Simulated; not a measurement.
Species: C4H12BNO2, net charge 0, singlet state. SMILES: O(B(OC)N(C)C)C
Structure (B3LYP-D3(BJ)/def2-TZVP minimum search):
```
B
O 1 1.3767
O 1 1.3793 2 117.05
C 3 1.4129 1 125.76 2 -150.80
H 4 1.0914 3 108.04 1 137.97
H 4 1.0925 5 108.71 3 121.65
H 4 1.0931 5 108.22 6 118.09
C 2 1.4179 1 120.86 3 7.54
H 8 1.0896 2 107.41 1 173.64
H 8 1.0923 9 109.13 2 -120.69
H 8 1.0925 9 109.20 10 -118.21
N 1 1.4202 2 117.62 8 -172.56
C 12 1.4477 1 124.89 2 -158.59
H 13 1.0859 12 111.30 1 0.97
H 13 1.0967 14 107.37 12 -120.78
H 13 1.0971 14 108.44 15 -115.63
C 12 1.4513 1 121.37 2 11.11
H 17 1.0861 12 110.08 1 10.39
H 17 1.0962 18 108.83 12 -121.28
H 17 1.0972 18 108.37 19 -116.68
```
Charge 0, spin multiplicity 1.

Computed values are from the program. Valence correlation only, unless marked. UHF or UKS for open shells. No spin-orbit coupling. Non-relativistic. CBS(X,Y): correlation extrapolated as X^-3; Hartree-Fock from the larger set. The bracket is a focal-point correction in the basis named.

### Question
What is the atomisation energy De at RI-MP2/CBS(cc-pVTZ,cc-pVQZ)+[CCSD(T)-MP2]/cc-pVTZ?

### Answer
8049.6 kJ/mol.

### Question
What is the T1 diagnostic at CCSD/cc-pVTZ?

### Answer
0.011.

### Question
What is the dipole moment at CCSD(T)/aug-cc-pVDZ?

### Answer
1.42 D.

### Question
What is the total energy at RI-MP2/CBS(cc-pVTZ,cc-pVQZ)+[CCSD(T)-MP2]/cc-pVTZ?

### Answer
-389.3751 Eh.
